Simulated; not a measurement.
Complexes of Ni with 8 d electrons: gap (eV) at several levels, gas phase, relaxed structures. Core potentials for I in the def2 sets, no spin–orbit coupling. HOMO and LUMO are taken over both spins. A negative gap means that an occupied level lies above an empty one. Singlets are spin-restricted. Names give formal oxidation states. A dash marks a value that wasn't run or was left out as unsound. The structures are stationary points that may keep the symmetry of their start. Remarks come from the PBE and PBE0 runs and from stability tests at other levels; not every state was tested.

| species | state | geometry | PBE-D4/def2-SVP | PBE-D4/def2-TZVP | r2SCAN-D4/def2-TZVP | B3LYP-D4/6-31G | PBE0-D4/def2-SVP | PBE0-D4/def2-TZVP | remarks |
| --- | --- | --- | --- | --- | --- | --- | --- | --- | --- |
| cis-Ni(mmp)2 (C10H22NiO4) | singlet | r2SCAN-D4/def2-SVP | 1.21 | 1.27 | 1.79 | 4.34 | 4.97 | 4.95 | triplet lower at PBE0, restricted SCF unstable in HF |
| Ni tetraethynylporphyrin (C28H12N4Ni) | singlet | PBE-D4/def2-SVP | 1.52 | 1.57 | – | – | 2.86 | 2.85 | restricted SCF unstable in HF |
| Ni(tmeda)(SMe)2 (C8H22N2NiS2) | singlet | PBE-D4/def2-SVP | 1.53 | 1.52 | 1.87 | 3.96 | 4.23 | 4.07 | restricted SCF unstable in HF |
| trans-NiI2(SMe2)2 (C4H12I2NiS2) | singlet | PBE-D4/def2-SVP | 0.85 | 1.10 | 1.42 | – | 3.84 | 3.73 | triplet lower at PBE0, restricted SCF unstable in HF |
| trans-Ni(CN)2(AsMe3)2 (C8H18As2N2Ni) | singlet | PBE-D4/def2-SVP | 2.84 | 2.95 | 3.24 | 5.10 | 6.08 | 6.13 | restricted SCF unstable in HF |
| Ni tetrapyrazinoporphyrazine (C24H8N16Ni) | singlet | r2SCAN-D4/def2-SVP | 1.70 | 1.66 | 1.73 | 2.55 | 2.65 | 2.60 | restricted SCF unstable in HF |
| Ni(NH2)2 (NiN2H4) | triplet | r2SCAN-D4/def2-TZVP | -0.25 | -0.12 | 0.85 | – | 3.84 | 3.64 | near-degenerate levels, lower spin may lie lower |
| NiH2(phosphinine)2 (C10H12NiP2) | singlet | PBE-D4/def2-SVP | 2.18 | 2.46 | 2.62 | 3.52 | 4.24 | 4.37 | restricted SCF unstable in HF |
| trans-NiH2(CO)2 (C2H2NiO2) | singlet | PBE-D4/def2-SVP | 2.39 | 2.56 | 2.83 | 4.17 | 5.25 | 5.31 | – |
| Ni(3-Meacac)2 (C12H18NiO4) | triplet | PBE-D4/def2-SVP | 1.18 | 1.25 | 2.17 | 4.61 | 5.06 | 4.98 | singlet lower at PBE0 |

Over the 7 species that have every level, the mean is 1.86 at PBE-D4/def2-SVP, 1.95 at PBE-D4/def2-TZVP, 2.32 at r2SCAN-D4/def2-TZVP, 4.04 at B3LYP-D4/6-31G, 4.64 at PBE0-D4/def2-SVP, 4.63 at PBE0-D4/def2-TZVP. Orbital gaps grow with the share of exact exchange and aren't one observable across functionals.

Time and hardware: 129 timed runs behind this (inputs of 7 to 49 atoms) needed 1.5 s to 2.5 min of wall time each (median 9.5 s), on 2 to 6 threads of various AMD EPYC, Arm Neoverse and Intel Xeon processors, plus one NVIDIA H100 GPU for 86 of the runs. Among them: B3LYP-D4/6-31G single point (10 runs, 7 to 49 atoms), 2.2 to 39 s each on 2 to 6 threads, plus one NVIDIA H100 GPU for 7 of the runs; r2SCAN-D4/def2-SVP relaxation (2 runs, 37 to 49 atoms), 31 to 80 s each on one NVIDIA H100 GPU, with 2 to 4 threads. Launch command of the longest: `dft run in.yaml --threads 4 --pin off --events-out ev --progress --plain --max-ram 9574MiB`. This isn't a like-for-like benchmark. The hosts and some GPUs were shared, so the times are rough. The program was a development build.
